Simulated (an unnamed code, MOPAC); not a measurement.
Si12Sn2H20 nanodot, form with Sn on one chosen set of sites, neutral singlet in the gas phase. In the def2 sets core potentials replace the inner electrons of Sn.

Z-matrix (Å, degrees):
```
Si
H 1 1.5133
Si 1 2.3554 2 108.34
H 3 1.5117 1 108.23 2 57.37
Si 3 2.3525 4 110.30 1 120.82
H 5 1.5091 3 109.59 4 61.67
H 5 1.5095 6 108.25 3 120.62
Si 1 2.3554 2 108.34 3 -120.99
H 8 1.5117 1 108.23 2 -57.37
Si 8 2.3525 9 110.30 1 -120.82
H 10 1.5091 8 109.59 9 -61.67
H 10 1.5095 11 108.25 8 -120.62
Si 10 2.3573 11 109.75 12 -118.77
H 13 1.5124 10 108.28 11 60.89
Si 1 2.3588 2 108.16 3 119.51
H 15 1.5096 1 109.01 2 -58.81
H 15 1.5096 16 107.96 1 -118.29
Si 13 2.3597 14 107.56 10 120.89
H 18 1.5097 13 108.68 14 58.64
H 18 1.5097 19 107.98 13 117.73
Si 18 2.3522 19 109.92 20 119.91
H 21 1.5113 18 110.35 19 -59.36
Si 15 2.3597 16 108.51 17 -117.42
H 23 1.5132 15 107.69 16 58.53
Si 23 2.3548 24 108.68 15 120.40
H 25 1.5087 23 109.59 24 -55.23
H 25 1.5088 26 108.15 23 -119.62
Si 23 2.3548 24 108.68 15 -120.40
H 28 1.5087 23 109.59 24 55.23
H 28 1.5088 29 108.15 23 119.62
Sn 21 2.5895 22 110.44 18 -121.43
H 31 1.7358 21 111.13 22 58.09
Sn 21 2.5895 22 110.44 18 121.43
H 33 1.7358 21 111.13 22 -58.09
```
Charge 0, spin multiplicity 1.

All levels are single points at this geometry (PBE-D3(BJ)/def2-SVP); Pople sets use spherical d functions. Orbital energies aren't observables, and empty levels follow the basis.

| level | HOMO (eV) | LUMO (eV) | gap (eV) | dipole (D) | vertical IE, Delta-SCF (eV) |
|---|---|---|---|---|---|
| PBE-D3(BJ)/def2-SVP in the unnamed code | -6.22 | -1.93 | 4.29 | 0.30 | 7.84 |
| PBE0-D3(BJ)/def2-SVP in the unnamed code | -7.19 | -1.26 | 5.93 | 0.32 | 8.32 |
| AM1 in MOPAC | -10.43 | -2.92 | 7.50 | 2.69 | – |
| PM3 in MOPAC | -8.37 | -1.94 | 6.43 | 1.42 | – |
| PM6 in MOPAC | -8.65 | -1.87 | 6.79 | 1.03 | – |
| PM7 in MOPAC | -9.58 | -0.80 | 8.77 | 2.26 | – |

The unnamed code is a first-principles code.
